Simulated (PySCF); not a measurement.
SiAt: input and log

State: ²Π (doublet), unpaired electrons π ↑.

An equivalent input (the run itself took its basis sets from the Basis Set Exchange, started from a PBE0 density and held the occupation σ 9α 9β, πx 4α 4β, πy 5α 4β, δx 1α 1β, δy 1α 1β):

```python
from pyscf import gto, dft
mol = gto.M(atom='Si 0 0 0; At 0 0 2.566', basis={'Si': 'def2-SVPD', 'At': 'def2-SVPD'}, ecp={'At': 'def2-SVPD'},
            charge=0, spin=1, verbose=4, symmetry='C2v')
mf = dft.UKS(mol, xc='PW91,PW91')
mf.grids.atom_grid = (80, 434)
mf.grids.prune = dft.gen_grid.treutler_prune
mf.irrep_nelec = {'A1': (10, 10), 'A2': (1, 1), 'B1': (4, 4), 'B2': (5, 4)}
mf.conv_tol = 1e-9
mf.max_cycle = 60
mf.diis_space = 10
mf.kernel()
```

The log (some set-up lines and the per-cycle HOMO/LUMO lines removed):

```
******** <class 'pyscf.dft.uks_symm.SymAdaptedUKS'> ********
method = SymAdaptedUKS
damping factor = 0
level_shift factor = 0
DIIS = <class 'pyscf.scf.diis.CDIIS'>
diis_start_cycle = 1
diis_space = 10
diis_damp = 0
SCF conv_tol = 1e-09
SCF conv_tol_grad = None
SCF max_cycles = 60
number electrons alpha = 20  beta = 19
Set gradient conv threshold to 3.16228e-05
init E= -551.951343962643
cycle= 1 E= -551.951750513165  delta_E= -0.000407  |g|= 0.0316  |ddm|= 0.223
cycle= 2 E= -551.945297911039  delta_E= 0.00645  |g|= 0.0848  |ddm|= 0.206
cycle= 3 E= -551.952842623469  delta_E= -0.00754  |g|= 0.00275  |ddm|= 0.145
cycle= 4 E= -551.952851045724  delta_E= -8.42e-06  |g|= 0.000551  |ddm|= 0.00787
cycle= 5 E= -551.952851229933  delta_E= -1.84e-07  |g|= 0.00031  |ddm|= 0.00162
cycle= 6 E= -551.952851324096  delta_E= -9.42e-08  |g|= 6.07e-05  |ddm|= 0.000644
cycle= 7 E= -551.952851328392  delta_E= -4.3e-09  |g|= 1.72e-05  |ddm|= 0.000167
cycle= 8 E= -551.952851328789  delta_E= -3.97e-10  |g|= 2.26e-06  |ddm|= 4.04e-05
Extra cycle  E= -551.952851328792  delta_E= -3.64e-12  |g|= 2.22e-06  |ddm|= 1.01e-05
converged SCF energy = -551.952851328792  <S^2> = 0.75533667  2S+1 = 2.0053296
```

Repeating this along the bond gives Re = 2.578 Å and ωe = 318 cm⁻¹.

A point of this curve took 0.26 CPU seconds beside 0.14 for the integrals, on AMD EPYC 9R45 96-Core (shared host).

These are scalar-relativistic numbers at best; spin–orbit coupling would shift them, the dissociation energy most. The state is the lowest determinant that a PBE0 search found; another state may lie lower at other levels.
